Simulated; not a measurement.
A further run on (ClBe-mu-NH2)2 (Be₂N₂Cl₂H₄).

```yaml
crystal:
  periodic: [false, false, false]
  atoms:
    - {symbol: Be, position_ang: [1.098090, -0.160902, 0.270397]}
    - {symbol: Cl, position_ang: [2.944176, -0.135096, 0.590941]}
    - {symbol: N, position_ang: [-0.232071, 0.418075, 1.166405]}
    - {symbol: Be, position_ang: [-1.062184, 0.276712, -0.316244]}
    - {symbol: Cl, position_ang: [-2.674835, 1.003217, -0.935104]}
    - {symbol: N, position_ang: [0.174505, -0.603575, -1.092806]}
    - {symbol: H, position_ang: [-0.168071, 1.340770, 1.619039]}
    - {symbol: H, position_ang: [-0.562665, -0.215572, 1.911287]}
    - {symbol: H, position_ang: [-0.005252, -1.615814, -1.185980]}
    - {symbol: H, position_ang: [0.488308, -0.307806, -2.027925]}
basis:
  gaussian: {orbitals: def2-SVP}
hamiltonian: {xc: {name: HF}}
correlation: {active_space: {window: {electrons: 2, orbitals: 1}}}
accuracy: high
scf: {lower_state_search: light}
output: {forces: true}
```

```sh
$ dft run in.yaml --threads 4 --pin off --events-out ev --progress --plain --max-ram 3916MiB
```

Output, abridged:

```
Functional definition: HF
2365 factors; integrals over basis functions are off by at most 1.5e-8 eV
mean field evaluation 1: about -28824.4380 eV, gradient 3.7e1 eV
mean field evaluation 2: about -28824.4437 eV, gradient 3.7e1 eV
mean field evaluation 4: about -28827.9342 eV, gradient 3.0e0 eV
mean field evaluation 8: about -28827.9689 eV, gradient 1.3e-4 eV
mean field -28827.96890320 eV, -1059.4083168934 hartree, gradient 4.0e-8 eV, S^2 0.000000; 0 other end points of the search recorded, 0 dependent functions left out
reference -28827.96890320 eV, -1059.4083168934 hartree; 30, 30 occupied and 72, 72 virtual orbitals, 2365 factors
state -28827.96890320 eV, -1059.4083168934 hartree
Total energy: -28827.96890320 eV, -1059.4083168934 hartree
Atom 0 at     1.098090    -0.160902     0.270397 Å, force    -0.053466    -0.040365     0.008903 eV/Å
Atom 1 at     2.944176    -0.135096     0.590941 Å, force     0.238574    -0.005420     0.045394 eV/Å
Atom 2 at    -0.232071     0.418075     1.166405 Å, force    -0.238586     0.290649     1.095997 eV/Å
Atom 3 at    -1.062184     0.276712    -0.316244 Å, force     0.023551    -0.056089     0.029707 eV/Å
Atom 4 at    -2.674835     1.003217    -0.935104 Å, force    -0.213571     0.086200    -0.077352 eV/Å
Atom 5 at     0.174505    -0.603575    -1.092806 Å, force     0.131552    -0.636246    -0.960146 eV/Å
Atom 6 at    -0.168071     1.340770     1.619039 Å, force    -0.062557    -0.866357    -0.416010 eV/Å
Atom 7 at    -0.562665    -0.215572     1.911287 Å, force     0.302656     0.585439    -0.678196 eV/Å
Atom 8 at    -0.005252    -1.615814    -1.185980 Å, force     0.166358     0.927593     0.079508 eV/Å
Atom 9 at     0.488308    -0.307806    -2.027925 Å, force    -0.294512    -0.285405     0.872194 eV/Å
Dipole moment:    -0.117235    -0.377868     0.149775 e Å
```

Run time 17 s (4 threads of Intel Xeon on a shared host).
